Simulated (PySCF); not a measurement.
Cartesian coordinates in Å; atom numbers follow the order of the lines, from 1:
```xyz
11

Cu    0.980   -0.325   -1.909
S     0.840   -0.278    0.251
C    -0.631   -1.264    0.620
C     0.229    1.387    0.612
H    -1.486   -0.941    0.011
H    -0.869   -1.190    1.691
H    -0.384   -2.305    0.373
H    -0.660    1.618    0.010
H     0.006    1.477    1.685
H     1.035    2.083    0.348
F     1.037   -0.347   -3.660
```

Theory: PBE0-D3(BJ)/def2-SVP geometry, shielding tensors at B3LYP/pcSseg-1 (pcSseg-2 on Cu) (GIAO), in PySCF 2.14 (a single conformation, non-relativistic, averaged over atoms made equivalent by symmetry, fast rotation or ring inversion, gas phase).

Referencing at the same level of theory: TMS for ¹³C (σ = 179.24 ppm) and ¹H (σ = 31.38 ppm); CS2 for ³³S (σ = 485.41 ppm); ¹⁹F (σ = 171.94 ppm) against CFCl3.

```csv
atoms,nucleus,count,δ (ppm)
C3/C4,¹³C,2,26.1
H5/H6/H7/H8/H9/H10,¹H,6,?
F11,¹⁹F,1,-269.0
S2,³³S,1,?
```

**Question.** Fill in the missing shifts.

**Answer.** 
- H5/H6/H7/H8/H9/H10: 2.33 ppm, hydrogen on a carbon bonded to S
- S2: -65 ppm, sulfur bonded to 2 C, Cu

Shifts are as computed, not scaled to solution data. Of 1211 compounds with measured shifts, 218 miss one by over three times the rms of a fit or turn the order of signals round; such compounds aren't used in these exercises. Unscaled 19F shifts against computed CFCl3 carry errors that often reach 10 to 50 ppm.

Timing: a run of the B3LYP/pcSseg-1 Cu:pcSseg-2 NMR shielding calculation behind this (11 atoms in its input) took 40 s of wall time on one thread of AMD EPYC, with a peak memory of 1 GiB. The host was shared with other jobs, which can slow a run.
